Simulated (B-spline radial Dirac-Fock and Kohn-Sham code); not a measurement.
# Characteristic X-ray lines: Ra¹⁴⁺

System: Ra¹⁴⁺, [Xe] 4f14 5d6.

Calculated with a radial atomic solver, using Dirac-Fock energy differences between relaxed states, corrected for Breit and QED terms. A line energy is the difference of two single-hole energies; the list is a selection of electric-dipole transitions between resolved j subshells. The model has no electron correlation.

```tsv
line	energy (keV)	wavelength (Å)
Kβ2'	103.035	0.12033
Kβ2''	102.855	0.12054
Kβ1	100.123	0.12383
Kβ3	99.424	0.12470
Kα1	88.466	0.14015
Kα2	85.427	0.14514
Lγ4	19.108	0.64885
Lγ3	18.363	0.67520
Lγ2	18.183	0.68188
Lγ1	17.852	0.69450
Lγ5	17.277	0.71761
Lβ3	15.451	0.80244
Lβ1	15.237	0.81369
Lβ7	15.211	0.81510
Lβ2	14.846	0.83514
Lβ15	14.812	0.83703
Lβ4	14.752	0.84045
Lβ6	14.238	0.87082
Lη	13.659	0.90773
Lα1	12.340	1.0047
```
